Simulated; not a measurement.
Someone proposes this structure and relaxes it. [stibine]+ (intended: bonds Sb1–H2, Sb1–H3, Sb1–H4), every atom displaced at random, sigma 0.40 A.

```xyz
4

Sb    -0.4585    -0.2705     0.8857
H     -1.0417    -0.8053    -0.1649
H     -0.2935     1.3694    -0.0574
H      1.7937    -0.2936    -0.6635
```
Charge +1, spin multiplicity 2.

Q: Where does a relaxation with frozen-core CCSD(T)/def2-TZVP with def2 ECPs, unrestricted take it?

A: After 10 energy evaluations the energy has fallen by 101.2 kcal/mol and the intended bonds are there. Against the start: Newly counted as bonds: Sb1–H4 (2.73 → 1.67 Å). The end point (C3v): minimum.

Final geometry:
Distances (Å): Sb1–H2 1.667, Sb1–H3 1.667, Sb1–H4 1.667; angles (°): H2–Sb1–H3 110.7, H2–Sb1–H4 110.7, H3–Sb1–H4 110.7.

At the end point <S²> of the reference = 0.75. Frozen orbitals beyond the core potentials: 4. Spin–orbit coupling is left out, which matters for heavy atoms. Bonds are judged by distance (1.2 times the sum of covalent radii, 1.32 for bridging hydrogen, 1.5 where pieces are held stiffly; atoms across a flat four-ring of two O, N, S or halogen bridges, and doubly bridged s-block atoms, are not joined).
